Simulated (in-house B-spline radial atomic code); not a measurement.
Lv: [Rn] 5f14 6d10 7s2 7p4

Method: Dirac-Kohn-Sham PBEsol, spherical fractional occupations, Fermi nucleus of rms radius 6.12259 fm. Calculated with a radial B-spline atomic code at the basis-set limit.

Z_r = [3n² - l(l+1)]/(2<r>); Z_e = n√(-2ε); the last column is Slater's effective charge. Values are occupation-weighted means over j. An effective charge above Z reflects the relativistic contraction of the inner shells.

```
shell  electrons   ε (eV)  <r> (bohr)     Z_r     Z_e  Slater
   1s          2  -210920    0.009157  163.80  124.51  115.70
   2s          2   -43636     0.03749  160.03  113.26  111.85
   2p          6   -33839     0.03809  131.27   99.74  111.85
   3s          2   -11797      0.1001  134.92   88.34  104.75
   3p          6  -9146.1      0.1088  114.93   77.78  104.75
   3d         10  -6941.6      0.1037  101.29   67.76   94.85
   4s          2  -3436.5      0.2148  111.72   63.57   88.25
   4p          6  -2563.9      0.2401   95.80   54.91   88.25
   4d         10  -1769.1      0.2533   82.91   45.61   76.85
   4f         14  -1167.4        0.24   75.01   37.05   65.45
   5s          2  -929.22      0.4224   88.77   41.32   58.35
   5p          6  -630.61      0.4855   75.19   34.04   58.35
   5d         10  -346.28      0.5547   62.20   25.22   44.85
   6s          2   -188.4      0.8446   63.93   22.33   26.35
   5f         14  -123.29      0.6432   48.97   15.05   33.45
   6p          6  -102.42       1.035   51.19   16.46   26.35
   6d         10  -25.763       1.417   36.00    8.26   12.85
   7s          2  -21.008       1.971   37.28    8.70    6.95
   7p          4   -6.228       3.008   24.10    4.74    6.95
```

The least bound orbital is 7p3/2 at -4.081 eV, and it is also the most diffuse (<r> = 3.342 bohr).

Spin-orbit splittings of the orbital energies (j = l + 1/2 above j = l - 1/2 when positive): 2p 13310 eV, 3p 3239 eV, 3d 526.4 eV, 4p 933.9 eV, 4d 144.4 eV, 4f 43 eV, 5p 274.8 eV, 5d 37.83 eV, 5f 8.533 eV, 6p 62.79 eV, 6d 5.586 eV, 7p 6.44 eV.

The run behind this took 3.3 s of wall time on one thread (processor not recorded).
